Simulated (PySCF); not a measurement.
Species: Cu(IH)(SeMe), C₄H₇CuN₂Se (singlet state).
Structure used (PBE0-D3(BJ)/def2-SVP), in Å, numbered top down from 1:
```
atom  x, y, z in Å
Cu1    0.1892   -0.5629   -1.1612
C2     0.2228   -0.5692    0.7482
N3     1.1999   -0.1558    1.5866
C4     0.8617   -0.2966    2.9146
C5    -0.3915   -0.8226    2.9240
N6    -0.7458   -0.9726    1.6013
H7     2.0807    0.2067    1.2455
H8     1.5207   -0.0150    3.7307
H9    -1.0433   -1.0919    3.7498
H10   -1.6264   -1.3476    1.2729
Se11   0.1192   -0.5725   -3.4298
C12   -0.5140    1.2664   -3.7263
H13   -1.5192    1.4178   -3.3093
H14   -0.5594    1.4340   -4.8119
H15    0.1725    2.0055   -3.2909
```

Theory: PySCF 2.14.0, density-fitted response routines, TDDFT CAM-B3LYP/def2-SVPD, vertical, gas phase, core orbitals frozen in the response. The CAM-B3LYP/def2-SVPD calculation is non-relativistic and has no spin–orbit coupling, an omission that weighs most on selenium.

Computed singlets:

```json
{"state": "S1", "E (eV)": "3.45", "f": "0.0003"}
{"state": "S2", "E (eV)": "4.12", "f": "0.040"}
{"state": "S3", "E (eV)": "4.31", "f": "0.035"}
{"state": "S4", "E (eV)": "4.37", "f": "0.044"}
{"state": "S5", "E (eV)": "4.70", "f": "0.0006"}
{"state": "S6", "E (eV)": "4.91", "f": "0.034"}
{"state": "S7", "E (eV)": "4.97", "f": "0.013"}
{"state": "S8", "E (eV)": "5.05", "f": "0.016"}
{"state": "S9", "E (eV)": "5.06", "f": "0.0082"}
{"state": "S10", "E (eV)": "5.13", "f": "0.0079"}
{"state": "S11", "E (eV)": "5.17", "f": "0.0007"}
{"state": "S12", "E (eV)": "5.20", "f": "0.042"}
{"state": "S13", "E (eV)": "5.37", "f": "0.364"}
{"state": "S14", "E (eV)": "5.54", "f": "0.0018"}
{"state": "S15", "E (eV)": "5.74", "f": "0.0022"}
```

Problem. Build the mean polarisability up from these states and compare it with the full response value.

Solution. Each state adds f / ΔE² (ΔE in hartree, 27.2114 eV).

| state | f/ΔE² (au) | running sum (au) | running share of α (%) |
| --- | --- | --- | --- |
| S1 | 0.02 | 0.02 | 0.0 |
| S2 | 1.76 | 1.78 | 1.5 |
| S3 | 1.40 | 3.18 | 2.7 |
| S4 | 1.69 | 4.87 | 4.1 |
| S5 | 0.02 | 4.89 | 4.1 |
| S6 | 1.05 | 5.94 | 4.9 |
| S7 | 0.39 | 6.32 | 5.3 |
| S8 | 0.47 | 6.79 | 5.7 |
| S9 | 0.24 | 7.03 | 5.9 |
| S10 | 0.22 | 7.25 | 6.0 |
| S11 | 0.02 | 7.27 | 6.1 |
| S12 | 1.15 | 8.42 | 7.0 |
| S13 | 9.35 | 17.77 | 14.8 |
| S14 | 0.04 | 17.82 | 14.8 |
| S15 | 0.05 | 17.86 | 14.9 |

The full response gives 120.02 au (17.79 Å³), so 102.2 au comes from the higher roots of the same equations.

Problem. By how much does the contribution of these states grow at 532 nm?

Solution. With ω = 0.0856 hartree each state's term in the mean polarisability goes from f / ΔE² to f / (ΔE² − ω²); the sum over all 15 states goes from 17.86 to 23.11 au, a rise of 5.25 au.

The largest single term belongs to S13, which also has the largest f.

The run took 8.0 min wall (with the writing of density and orbital grids) on Arm Neoverse N1, one thread, shared host with 64 logical CPUs at a one-minute load of 60, and the process peaked at 1.7 GiB of memory.
